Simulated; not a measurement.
Reactions of CH₆Cl₂Si₂ (`C[SiH2][SiH](Cl)Cl`).

Gas-phase electronic energies from the program, PBE0-D4/def2-TZVP geometries. CBS: MP2 limit from def2 TZ/QZ plus the TZ coupled-cluster correction, frozen cores. This one scheme is used for every species, atoms too. Functionals use def2-TZVPP. Open shells (•) are unrestricted, without spin–orbit coupling. Spin–orbit coupling would lower the free atoms: a little for C, Cl, Si. Bonds to Br are less sure, by a few kJ/mol each and by 10 to 20 or more in all where they break to atoms, as the def2 sets lack core-valence functions. Scalar relativity is left out up to krypton. Each species was taken in one conformer, which may not be the lowest.

```json
{"reaction": "`C[SiH2][SiH](Cl)Cl` + `N=CF` → `C[SiH2]/N=C/F` + `Cl[SiH2]Cl`", "CCSD/CBS(def2) (eV)": "-0.56", "PBE0-D4 (eV)": "-0.40", "ωB97M-V (eV)": "-0.57", "CCSD(T)/CBS(def2) (eV)": "-0.53"}
{"reaction": "`C[SiH2][SiH](Cl)Cl` → C• + 2 Cl• + 6 H• + 2 Si•", "CCSD/CBS(def2) (eV)": "37.36", "PBE0-D4 (eV)": "37.72", "ωB97M-V (eV)": "37.91", "CCSD(T)/CBS(def2) (eV)": "37.83"}
{"reaction": "`C[SiH2][SiH](Cl)Cl` → `C[SiH2]Cl` + `[SiH]Cl`", "CCSD/CBS(def2) (eV)": "1.96", "PBE0-D4 (eV)": "2.19", "ωB97M-V (eV)": "1.90", "CCSD(T)/CBS(def2) (eV)": "2.01"}
{"reaction": "`C[SiH2][SiH](Cl)Cl` → `Cl[SiH]Cl`• + `C[SiH2]`•", "CCSD/CBS(def2) (eV)": "3.47", "PBE0-D4 (eV)": "3.36", "ωB97M-V (eV)": "3.53", "CCSD(T)/CBS(def2) (eV)": "3.54"}
{"reaction": "`C[SiH2][SiH](Cl)Cl` + `F[Si](F)(Cl)Br` → `F[Si](F)(Cl)[SiH](Cl)Cl` + `C[SiH2]Br`", "CCSD/CBS(def2) (eV)": "0.03", "PBE0-D4 (eV)": "0.04", "ωB97M-V (eV)": "0.04", "CCSD(T)/CBS(def2) (eV)": "0.04"}
{"reaction": "`C[SiH2][SiH](Cl)Cl` + HCl → `Cl[SiH](Cl)Cl` + `C[SiH3]`", "CCSD/CBS(def2) (eV)": "-0.99", "PBE0-D4 (eV)": "-0.87", "ωB97M-V (eV)": "-1.03", "CCSD(T)/CBS(def2) (eV)": "-0.97"}
{"reaction": "`C[SiH2][SiH](Cl)Cl` + CH₃OH → `CO[SiH](Cl)Cl` + `C[SiH3]`", "CCSD/CBS(def2) (eV)": "-1.21", "PBE0-D4 (eV)": "-1.02", "ωB97M-V (eV)": "-1.24", "CCSD(T)/CBS(def2) (eV)": "-1.19"}
{"reaction": "`C[SiH2][SiH](Cl)Cl` + H₂ → `C[SiH2][SiH2]Cl` + HCl", "CCSD/CBS(def2) (eV)": "0.80", "PBE0-D4 (eV)": "0.83", "ωB97M-V (eV)": "0.86", "CCSD(T)/CBS(def2) (eV)": "0.84"}
{"reaction": "`C[SiH2][SiH](Cl)Cl` + `[AlH3]` → `C[SiH2][SiH]([AlH2])Cl` + HCl", "CCSD/CBS(def2) (eV)": "0.96", "PBE0-D4 (eV)": "0.85", "ωB97M-V (eV)": "1.04", "CCSD(T)/CBS(def2) (eV)": "0.94"}
{"reaction": "`C[SiH2][SiH](Cl)Cl` → `Cl[Si]Cl` + `C[SiH3]`", "CCSD/CBS(def2) (eV)": "1.53", "PBE0-D4 (eV)": "1.67", "ωB97M-V (eV)": "1.39", "CCSD(T)/CBS(def2) (eV)": "1.54"}
```

Largest T1 diagnostic: 0.013, for `N=CF`.

Wall-clock times of runs on species here (2 to 13 atoms): PBE0-D4/def2-TZVPP single point (21 runs), 0.05 to 9.5 s each on 2 to 4 threads, plus one NVIDIA H100 GPU for one of the runs; wB97M-V/def2-TZVPP single point (21 runs), 0.15 to 33 s each on 2 to 4 threads, plus one NVIDIA H100 GPU for one of the runs; PBE0-D4/def2-TZVP relaxation (21 runs), 0.15 s to 2.6 min each on 2 to 4 threads, plus one NVIDIA H100 GPU for one of the runs; PBE0-D4/def2-TZVP vibrational analysis (19 runs), 0.15 s to 7.8 min each on 2 to 4 threads. They ran on various Arm Neoverse and Intel Xeon processors (where recorded). Some hosts and some GPUs were shared, and the program was a development build.
